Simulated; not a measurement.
All numbers were calculated with an electronic-structure code.

Basis-set series for C2H9ClGaP, SMILES `[CH3][Ga-]([CH3])([PH3+])[Cl]`. Charge 0, multiplicity 1. All single points use the PBE0-D4/def2-TZVP geometry. It is one conformer, not always the lowest.

```csv
functional,basis,functions,energy (Eh),HOMO (eV),LUMO (eV)
PBE0-D4,def2-SVP,141,-2806.91832,-7.18,0.23
PBE0-D4,def2-TZVPP,320,-2807.53197,-7.35,-0.15
ωB97M-V,def2-SVP,141,-2807.32704,-9.37,2.13
ωB97M-V,def2-TZVPP,320,-2807.94540,-9.57,1.63
```

Task: Give the rows for def2-QZVPP. (An estimate is asked.)

Result: The calculation gave: 
```csv
functional,basis,functions,energy (Eh),HOMO (eV),LUMO (eV)
PBE0-D4,def2-QZVPP,613,-2807.60456,-7.38,-0.26
ωB97M-V,def2-QZVPP,613,-2808.01561,-9.60,1.04
```

Positive LUMOs are unbound and depend on the basis. Scalar relativity is left out up to krypton.

Wall times of runs on this molecule (14 atoms): PBE0-D4/def2-SVP single point, 2.5 s; PBE0-D4/def2-TZVP vibrational analysis, 7.1 min. They ran on 4 threads of Arm Neoverse V2. The hosts were shared, so the times are rough. The program was a development build.
